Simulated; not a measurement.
A set of 12 reactions (substitution), with CCSD(T)/CBS values in kJ/mol:

```json
{"reaction": "`CC/C=C/CC` + `OC(O)F` → `CCOC(O)F` + `C=CCC`", "ΔE": "45.3"}
{"reaction": "`NCC1CO1` + NH₃ → `NCN` + `C1CO1`", "ΔE": "41.9"}
{"reaction": "`S=C[SiH2][SeH]` + `[OH][AlH2]` → `[AlH2][O]C=S` + `[SiH3][SeH]`", "ΔE": "29.2"}
{"reaction": "`C[O][Mg][O]C` + `C[NH][GeH]([OH])[Cl]` → `C[NH][GeH]([Cl])[O]C` + `C[O][Mg][OH]`", "ΔE": "-2.2"}
{"reaction": "`CC(C)C(=O)C(C)(C)C` + `[CH3][GeH]([NH2])[F]` → `[CH3][GeH]([F])[NH]C(C)(C)C` + `CC(C)C=O`", "ΔE": "45.2"}
{"reaction": "`CC(C)(C)Br` + `FC1BN1` → `CN1BC1F` + `CC(C)Br`", "ΔE": "24.7"}
{"reaction": "`C=CCCCl` + `[NH2][GeH3]` → `C=C[NH][GeH3]` + `CCCl`", "ΔE": "6.8"}
{"reaction": "`O[SiH](I)CF` + `B[NH][GeH3]` → `B[N]([GeH3])CF` + `O[SiH2]I`", "ΔE": "24.0"}
{"reaction": "`CC(C)C(N)=O` + `[NH2][Sn][OH]` → `C[O][Sn][NH2]` + `CCC(N)=O`", "ΔE": "60.6"}
{"reaction": "`C#C[Si](Cl)(Cl)C#C` + `CC(N)=O` → `C#CNC(C)=O` + `C#C[SiH](Cl)Cl`", "ΔE": "105.6"}
{"reaction": "`CCC#CF` + `C=C(O)Cl` → `C=C(Cl)OCC` + `C#CF`", "ΔE": "45.4"}
{"reaction": "`CC(O)O[SiH3]` + H₂S → `OC(S)O[SiH3]` + CH₄", "ΔE": "15.5"}
```

Isolated molecules relaxed with PBE0-D4/def2-TZVP; ΔE leaves out vibrations. CBS: MP2 limit from def2 TZ/QZ plus the TZ coupled-cluster correction, frozen cores. This one scheme is used for every species. Functionals use def2-TZVPP. B3LYP here is the variant with VWN-RPA as its local correlation; programs differ in this. Elements past krypton have def2 core potentials. For Br, Ge, I, Mg, Se, Sn outer-core shells are correlated without core-valence functions, which leaves a few kJ/mol of doubt a bond. Scalar relativity is left out up to krypton. Each species was taken in one conformer, which may not be the lowest.

(1) Give the mean, mean absolute and largest difference (level minus CCSD(T)/CBS, kJ/mol) for: r2SCAN-D4, PBE0-D4, PBE, r2SCAN, B3LYP, HF/def2-TZVPP, MP2/def2-TZVPP, SCS-MP2/def2-TZVPP, CCSD/def2-TZVPP, CCSD(T)/def2-TZVPP, MP2/def2-QZVPP, SCS-MP2/def2-QZVPP, HF/CBS(def2), MP2/CBS(def2). (Estimate.)

The largest T1 diagnostic in the set is 0.018, for `[AlH2][O]C=S` (customary mark 0.02).

CCSD(T)/CBS is a level of theory with its own doubt, and the functionals carry their triple-zeta basis error, so these figures describe this set and don't rank the functionals.

Answers

(1) Computed: 
```json
{"level": "r2SCAN-D4", "mean": "-4.6", "mean absolute": "5.5", "largest": "-18.9"}
{"level": "PBE0-D4", "mean": "-4.0", "mean absolute": "5.8", "largest": "-15.7"}
{"level": "PBE", "mean": "-6.8", "mean absolute": "9.2", "largest": "-19.9"}
{"level": "r2SCAN", "mean": "-4.9", "mean absolute": "6.1", "largest": "-19.6"}
{"level": "B3LYP", "mean": "-7.5", "mean absolute": "8.9", "largest": "-20.0"}
{"level": "HF/def2-TZVPP", "mean": "-6.4", "mean absolute": "9.7", "largest": "-23.9"}
{"level": "MP2/def2-TZVPP", "mean": "1.4", "mean absolute": "2.9", "largest": "5.4"}
{"level": "SCS-MP2/def2-TZVPP", "mean": "-1.0", "mean absolute": "1.7", "largest": "-5.0"}
{"level": "CCSD/def2-TZVPP", "mean": "-1.4", "mean absolute": "2.6", "largest": "5.6"}
{"level": "CCSD(T)/def2-TZVPP", "mean": "-1.4", "mean absolute": "1.7", "largest": "-4.9"}
{"level": "MP2/def2-QZVPP", "mean": "2.2", "mean absolute": "3.2", "largest": "6.4"}
{"level": "SCS-MP2/def2-QZVPP", "mean": "0.0", "mean absolute": "1.3", "largest": "2.5"}
{"level": "HF/CBS(def2)", "mean": "-6.4", "mean absolute": "10.0", "largest": "-24.3"}
{"level": "MP2/CBS(def2)", "mean": "2.8", "mean absolute": "3.8", "largest": "7.1"}
```

Wall-clock times of runs on species here (3 to 25 atoms): PBE0-D4/def2-TZVPP single point (48 runs), 0.25 to 14 s each on 2 to 6 threads, plus one NVIDIA H100 GPU for 8 of the runs; r2SCAN-D4/def2-TZVPP single point (48 runs), 0.45 to 20 s each on 2 to 6 threads, plus one NVIDIA H100 GPU for 8 of the runs; CCSD(T)/def2-QZVPP single point (6 runs), 4.8 to 30 s each on 2 threads, plus one NVIDIA H100 GPU for 2 of the runs; PBE0-D4/def2-TZVP relaxation (48 runs), 0.6 s to 2.6 min each on 2 to 6 threads, plus one NVIDIA H100 GPU for 9 of the runs; CCSD(T)/def2-TZVPP single point (48 runs), 0.3 s to 6.4 min each on 2 to 6 threads, plus one NVIDIA H100 GPU for 10 of the runs; PBE0-D4/def2-TZVP vibrational analysis (35 runs), 1.7 s to 9.2 min each on 2 to 4 threads, plus one NVIDIA H100 GPU for 2 of the runs. They ran on various AMD EPYC, Arm Neoverse and Intel Xeon processors (where recorded). Some hosts and some GPUs were shared, and the program was a development build.
